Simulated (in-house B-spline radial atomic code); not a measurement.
## Lr3+: [Kr] (4d3/2)4 (4d5/2)5 4f14 5s2 (5p1/2)1 (5p3/2)4 5d10 5f14 6s2 6p6 7s2 (with a hole in an inner shell)

Method: Dirac-Hartree-Fock, average of the jj configuration, Fermi nucleus of rms radius 5.94651 fm. Calculated with a radial B-spline atomic code at the basis-set limit.

Screening seen three ways: the hydrogenic charge with the same mean radius, Z_r = [3n² - l(l+1)]/(2<r>), the one with the same energy, Z_e = n√(-2ε), and Slater's rules. Values are occupation-weighted means over j. An effective charge above Z reflects the relativistic contraction of the inner shells.

```tsv
shell	electrons	ε (eV)	<r> (bohr)	Z_r	Z_e	Slater
1s	2	-154280	0.01143	131.22	106.49	102.70
2s	2	-30428	0.04702	127.60	94.58	98.85
2p	6	-24892	0.04526	110.48	85.55	98.85
3s	2	-8104.9	0.1232	109.56	73.22	91.75
3p	6	-6563.7	0.1289	96.94	65.89	91.75
3d	10	-5144.5	0.1203	87.32	58.34	81.85
4s	2	-2297.4	0.2649	90.60	51.98	75.25
4p	6	-1779.2	0.2871	80.11	45.74	75.25
4d	9	-1253.6	0.2994	70.15	38.40	64.20
4f	14	-768.49	0.2873	62.66	30.06	53.45
5s	2	-593.41	0.535	70.09	33.02	46.55
5p	5	-406.46	0.6116	59.68	27.33	46.55
5d	10	-233.2	0.6927	49.80	20.70	33.85
6s	2	-125.16	1.146	47.13	18.20	15.20
6p	6	-76.857	1.397	37.94	14.26	15.20
5f	14	-67.091	0.8924	35.30	11.10	22.45
7s	2	-31.988	2.709	27.13	10.73	5.85
```

The least bound orbital is 7s1/2 at -31.99 eV, and it is also the most diffuse (<r> = 2.709 bohr). The part-filled 4d shell lies below the filled 7s shell in orbital energy.

For the 1s electron the small component carries 16.7 % of the norm, the zero-frequency Breit interaction raises the level by 765.7 eV, self-energy by 565.1 eV, and vacuum polarisation lowers it by 169.1 eV.

Timing: the run behind this needed 2 s of wall time on one thread (processor not recorded).
